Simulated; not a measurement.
Start from `CNBN` and change one atom or group to get `NBNC=O`.

PBE0-D4/def2-TZVP geometries, multiplicity 1. Each molecule was computed in one conformer, which needn't be the lowest.

```tsv
property	`CNBN`
size of the dipole moment (B3LYP/def2-TZVPP) / D	1.39
HOMO–LUMO gap (B3LYP/def2-TZVPP) / eV	6.99
HOMO–LUMO gap (PBE/def2-TZVPP) / eV	5.44
HOMO–LUMO gap (PBE0/def2-TZVPP) / eV	7.57
HOMO energy (PBE/def2-TZVPP) / eV	-5.11
size of the dipole moment (ωB97M-V/def2-TZVPP) / D	1.41
```

Problem. What does the change do to each property? (Best estimate.)

Solution. The calculation gave: 
```json
{"property": "size of the dipole moment (B3LYP/def2-TZVPP) / D", "`NBNC=O`": "4.97", "shift": "3.58"}
{"property": "HOMO–LUMO gap (B3LYP/def2-TZVPP) / eV", "`NBNC=O`": "6.84", "shift": "-0.15"}
{"property": "HOMO–LUMO gap (PBE/def2-TZVPP) / eV", "`NBNC=O`": "4.62", "shift": "-0.82"}
{"property": "HOMO–LUMO gap (PBE0/def2-TZVPP) / eV", "`NBNC=O`": "7.34", "shift": "-0.23"}
{"property": "HOMO energy (PBE/def2-TZVPP) / eV", "`NBNC=O`": "-5.84", "shift": "-0.73"}
{"property": "size of the dipole moment (ωB97M-V/def2-TZVPP) / D", "`NBNC=O`": "4.95", "shift": "3.54"}
```

With PBE0 the HOMO falls by 1.05 eV and the LUMO falls by 1.29 eV, so the gap narrows by about 0.24 eV. PBE moves the HOMO by -0.73 eV and ωB97M-V by -1.18 eV. The zero-point energy changes by -45.9 kJ/mol with -3 modes. Dipoles are sizes alone; their direction can turn.

B3LYP here is the variant with VWN-RPA as its local correlation; programs differ in this.

Positive LUMOs are unbound, so they and the gaps depend on the basis.

Wall-clock times of runs on species here (10 to 11 atoms): PBE0-D4/def2-TZVPP single point (2 runs), 3.3 to 5.5 s each; B97M-V/def2-TZVPP single point (2 runs), 13 to 20 s each; wB97M-V/def2-TZVPP single point (2 runs), 14 to 24 s each; PBE0-D4/def2-TZVP relaxation (2 runs), 24 to 46 s each; PBE0-D4/def2-TZVP vibrational analysis (2 runs), 2.6 to 4.6 min each. They ran on 2 threads of Arm Neoverse N1 or Arm Neoverse V1. The hosts were shared with other jobs. The program was a development build.
